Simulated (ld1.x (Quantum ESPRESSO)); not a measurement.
PBE ultrasoft dataset for iron, scalar-relativistic all-electron reference.

iron (Fe), ultrasoft, made with ld1.x (Quantum ESPRESSO) 7.5 (PBE, scalar-relativistic). Core [Ne], reference 3s2 3p6 3d5 4s0 4p0 (charge +3). Waves: 3s (bound): rcut 1.50, rcutus 1.60 bohr; 4s (bound, empty): rcut 1.50, rcutus 1.60 bohr; 3p (bound): rcut 1.50, rcutus 1.70 bohr; 4p (bound, empty): rcut 1.50, rcutus 1.70 bohr; 3d (bound): rcut 1.10, rcutus 1.20 bohr; 3d channel at -0.25 Ry: rcut 1.10, rcutus 1.20 bohr. Local part: all-electron potential smoothed inside 1.25 bohr (lloc = -2). Core correction: Bessel-smoothed model core inside 0.90 bohr. Augmentation charge: PSQ, radius 1.25 bohr.

What the tests gave:

```json
{
  "Configuration tests": "test run stopped at test 5 of 7 (negative rho)",
  "Lowest eigenvalue of the overlap operator": "-0.33 (s channel); it is negative, so in a basis up to 400 Ry S is not positive definite and the file is unfit for use",
  "Density cutoff estimated by the generator": "292 Ry"
}
```

The ghost test of this file was not conclusive. Its overlap operator is not positive definite in a basis up to 400 Ry (lowest eigenvalue s -0.33), so the file is unfit for use: the generalised eigenproblem breaks down once the basis is large enough, and its test numbers describe a broken file.

Generation and tests took about 2.1 s on one core of a shared server CPU.
